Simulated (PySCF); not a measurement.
Molecule: SMILES CS[C@H]1CC=CC1=O, C₆H₈OS.

Cartesian coordinates in Å; atom numbers follow the order of the lines, from 1:
```xyz
16

C     2.587   -0.538    0.477
S     1.204   -1.069   -0.564
C     0.121    0.420   -0.436
C    -1.095    0.241   -1.341
C    -2.196   -0.105   -0.393
C    -1.823   -0.023    0.883
C    -0.426    0.414    0.982
O     0.194    0.704    1.979
H     2.202   -0.210    1.440
H     3.127    0.264   -0.020
H     3.230   -1.402    0.604
H     0.741    1.288   -0.661
H    -1.329    1.160   -1.884
H    -0.944   -0.549   -2.079
H    -3.173   -0.380   -0.752
H    -2.427   -0.205    1.753
```

Frames of a GFN2-xTB Langevin trajectory at 600 K; GIAO PBE0/pcSseg-1 shieldings in PySCF, gas phase, non-relativistic; equivalent atoms averaged within each frame.

Chemical shifts δ = σref − σ; ¹³C (186.93 ppm), ¹H (31.72 ppm) vs TMS; ³³S (503.73 ppm) against CS2; ¹⁷O (336.08 ppm) against H2O, all at this level. The references are static minima.

Task: How do the shifts (ppm) fluctuate along the trajectory?

Result: 
```
         time (fs)     C7     C5     C6    C3    C4    C1   S2     O8   H16   H15
               250  218.3  160.6  147.5  44.7  39.7  25.0  120  636.3  7.51  7.25
               425  219.8  185.7  152.7  57.7  44.0  13.9  -60  648.2  7.47  8.98
               625  216.0  156.6  138.7  57.1  28.4  13.9  -28  634.5  5.14  7.95
               800  210.2  170.4  140.6  50.0  59.2  12.5    4  592.3  3.97  8.28
              1000  225.2  193.8  133.7  46.2  33.8  19.7    0  662.3  7.08  9.02
    mean of frames  217.9  173.4  142.6  51.1  41.0  17.0    7  634.7  6.23  8.30
standard deviation    5.5   16.0    7.5   6.0  11.8   5.3   68   26.2  1.60  0.74
```

5 frames give an uncertainty of the mean of about the standard deviation over 2.2 at best, since frames this close in time may not be independent; classical motion lacks zero-point vibration, and the reference would need the same averaging.

Timing: 5 timed runs behind this (PBE0/pcSseg-1 NMR shielding; inputs of 16 atoms) took 20 to 21 s of wall time each (median 20 s), on one thread of Arm Neoverse V2. The hosts were shared, so the times are rough.
